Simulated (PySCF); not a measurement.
Computed with PBE0 in PySCF with At def2-SVPD with ECP60, O def2-SVPD; scalar-relativistic core potentials, no spin–orbit coupling; density-fitted integrals. Open shells, if any, are unrestricted.

Question: What shape and geometry does isolated singlet [AtO3]- take (every ligand bound to At)?

Answer: Counting electrons, astatine keeps 2 of its valence electrons outside its bonds, so the VSEPR class is AX3E1 and the expected shape is trigonal pyramidal (C3v), as computed. The lowest minimum found is a singlet of C3v symmetry with At–O 1.963 Å (×3); O–At–O 107.4° (×3). Its harmonic wavenumbers are 215 (e), 240 (a1), 702 (e), 704 (a1) cm⁻¹ and its dipole moment is 5.54 D about the centre of mass.

This need not be the most stable arrangement of these atoms. The lowest empty level of this anion is unbound, so it and the gap depend on the basis. Spin–orbit coupling, left out here, can matter for elements this heavy.

Run time: the PySCF run behind this (4 atoms in its input) took 18 s (wall time) on 4 threads (processor not recorded).
